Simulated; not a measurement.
Reactions of C6H18ClN3Sn, SMILES `C[N](C)[Sn]([Cl])([N](C)C)[N](C)C`.

Program: an electronic-structure code. Geometries: PBE0-D4/def2-TZVP. ΔE: electronic, gas phase. CCSD(T)/CBS is the MP2 limit (def2-TZVPP, def2-QZVPP) plus CCSD(T) − MP2 in def2-TZVPP, frozen cores. This one scheme is used for every species, atoms too. For atomizations the MP2-based limit and the directly extrapolated one differ by several kJ/mol either way, and by 10 to 25 for some Ge, Se and Sn compounds, so smaller differences from it don't rank the levels. Functionals use def2-TZVPP. B3LYP here is the variant with VWN-RPA as its local correlation; programs differ in this. Open shells (•) are unrestricted, without spin–orbit coupling. Spin–orbit coupling would lower the free atoms: a little for C, Cl; strongly for Sn. Elements past krypton have def2 core potentials. For Cd, Sn outer-core shells are correlated without core-valence functions, so the limit isn't a true one: a few kJ/mol of doubt a bond, and 10 to 20 or more in all where bonds break to atoms. Each species was taken in one conformer, which may not be the lowest.

```csv
reaction,B3LYP-D4 (eV)
`C[N](C)[Sn]([Cl])([N](C)C)[N](C)C` → 6 C• + Cl• + 18 H• + 3 N• + Sn•,110.72
`C[N](C)[Sn]([Cl])([N](C)C)[N](C)C` + `F[SiH3]` → `C[N](C)[SnH]([N](C)C)[N](C)C` + `F[SiH2]Cl`,0.06
`C[N](C)[Sn]([Cl])([N](C)C)[N](C)C` + H₂O → `C[N](C)[Sn]([OH])([N](C)C)[N](C)C` + HCl,0.81
`C[N](C)[Sn]([Cl])([N](C)C)[N](C)C` + HCl → `C[N](C)[Sn]([Cl])([Cl])[N](C)C` + `CNC`,-1.05
`C[N](C)[Sn]([Cl])([N](C)C)[N](C)C` + `F[Si]Cl` → `C[N](C)[Sn]([Cl])([Cl])[N](C)C` + `CN(C)[Si]F`,-0.93
`C[N](C)[Sn]([Cl])([N](C)C)[N](C)C` + `O[Si@H](Cl)[Si@@H](O)F` → `C[N](C)[Sn]([OH])([N](C)C)[N](C)C` + `O[Si@H](Cl)[Si@H](F)Cl`,0.88
`C[N](C)[Sn]([Cl])([N](C)C)[N](C)C` + H₂ → `C[N](C)[SnH]([N](C)C)[N](C)C` + HCl,0.94
`C[N](C)[Sn]([Cl])([N](C)C)[N](C)C` + H–F → `C[N](C)[Sn]([F])([N](C)C)[N](C)C` + HCl,0.36
`C[N](C)[Sn]([Cl])([N](C)C)[N](C)C` + `[SH][Cd][Cl]` → `C[N](C)[Sn]([Cl])([Cl])[N](C)C` + `C[N](C)[Cd][SH]`,0.44
```

Question: Give the CCSD(T)/CBS values in the same order. (Estimate.)

Answer: The calculation gave: 110.73, 0.06, 0.83, -0.97, -0.88, 0.87, 0.95, 0.42, 0.53 eV.

Largest T1 diagnostic: 0.014, for `C[N](C)[Cd][SH]`.

Wall-clock times of runs on species here (2 to 30 atoms): CCSD(T)/def2-QZVPP single point (7 runs), 0.15 to 14 s each on 2 threads, plus one NVIDIA H100 GPU for 2 of the runs; B3LYP-D4/def2-TZVPP single point (18 runs), 0.1 to 25 s each on 2 to 11 threads, plus one NVIDIA H100 GPU for 6 of the runs; MP2/def2-QZVPP single point (11 runs), 4.7 to 32 s each on 2 to 11 threads, plus one NVIDIA H100 GPU for 6 of the runs; CCSD(T)/def2-TZVPP single point (18 runs), 0.1 s to 6.8 min each on 2 to 11 threads, plus one NVIDIA H100 GPU for 6 of the runs. They ran on various AMD EPYC and Arm Neoverse processors (where recorded). Some hosts and some GPUs were shared, and the program was a development build.
